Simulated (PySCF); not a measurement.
(1E)-1-chloro-1-fluorobuta-1,3-diene (C4H4ClF), SMILES Cl/C(F)=C/C=C.

Geometry optimised at r2SCAN-D4/def2-SVP. The values are those of a single conformer.

Two levels are set side by side: TDA-PBE/def2-SVPD (PySCF) and TDA-LC-ωPBE/def2-SVPD (PySCF). Vertical, same geometry. The lowest singlet is HOMO→LUMO+1 99 % with PBE and HOMO→LUMO 94 % with the other functional; states are paired by order. Differences are taken from unrounded values.

| quantity | TDA-PBE |
|---|---|
| lowest singlet excitation (eV) | 5.39 |
| lowest triplet excitation (TDA) (eV) | 2.96 |
| first bright state (f over 0.05) (eV) | 5.60 |
| its oscillator strength | 0.84 |

Task: These are the TDA-PBE values. What does TDA-LC-ωPBE give? (An estimate is asked for; the answer gives what the named calculation found.)

Result: 
| quantity | TDA-LC-ωPBE | TDA-PBE minus TDA-LC-ωPBE |
|---|---|---|
| lowest singlet excitation (eV) | 6.16 | -0.77 |
| lowest triplet excitation (TDA) (eV) | 2.90 | 0.06 |
| first bright state (f over 0.05) (eV) | 6.16 | -0.55 |
| its oscillator strength | 1.15 | -0.31 |

A lower first singlet is the usual sign of a functional without exact exchange. Differences between two approximate levels are no errors against the true value.

Rough cost on one machine, each run with all the roots and properties that it gave: TDA-LC-ωPBE against TDA-PBE about 3 times.
